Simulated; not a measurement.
Results of a calculation; reference values are marked as such.
Am4+, configuration [Rn] 5f5. Code: a radial shooting solver on a logarithmic mesh with Libxc functionals. Model: scalar-relativistic Kohn-Sham, SOGGA, spin-polarised, spherical densities, finite nucleus; open shells are filled with parallel spins first (spin-orbit coupling, left out, can overturn this in heavy ions); Fermi nuclear charge, rms radius 5.9048 fm.

Normalised radial functions P(r) = r R(r), r in bohr:

```
   r/bohr * 5d down (the largest magnitude, 1.29, reaches the edge; | marks zero)
0.0009447                             *
 0.001091                             *
  0.00126                             *
 0.001467                             *
 0.001694                             *
 0.001956                             *
 0.002259                             *
  0.00263                             *
 0.003038                             *
 0.003508                             *
 0.004052                             *
 0.004717                             *
 0.005447                             *
 0.006291                             *
 0.007265                             *
 0.008458                             *
 0.009768                             *
  0.01128                             *
  0.01303                             |*
  0.01505                             |*
  0.01752                             |*
  0.02023                             |*
  0.02336                             | *
  0.02698                             |  *
  0.03141                             |   *
  0.03628                             |    *
  0.04189                             |     *
  0.04838                             |      *
  0.05632                             |        *
  0.06505                             |         *
  0.07512                             |          *
  0.08676                             |          *
    0.101                             |         *
   0.1166                             |      *
   0.1347                             |  *
   0.1556                            *|
   0.1811                      *      |
   0.2092                 *           |
   0.2416              *              |
    0.279              *              |
   0.3222                 *           |
   0.3751                        *    |
   0.4332                             |   *
   0.5003                             |             *
   0.5777                             |                    *
   0.6726                             |                         *
   0.7768                             |                          *
   0.8971                             |                       *
    1.036                             |                   *
    1.206                             |             *
    1.393                             |        *
    1.609                             |    *
    1.858                             |  *
    2.163                             |*
    2.498                             *
    2.885                             *
    3.331                             *
    3.878                             *
    4.479                             *
    5.173                             *
```

5d down: eigenvalue -153.85 eV, 2 radial nodes at r = 0.149, 0.405 bohr, <r> = 0.819 bohr, 90 % of the charge inside 1.19 bohr.

Timing: the run behind this took 0.36 s (wall time) on one thread (processor not recorded).
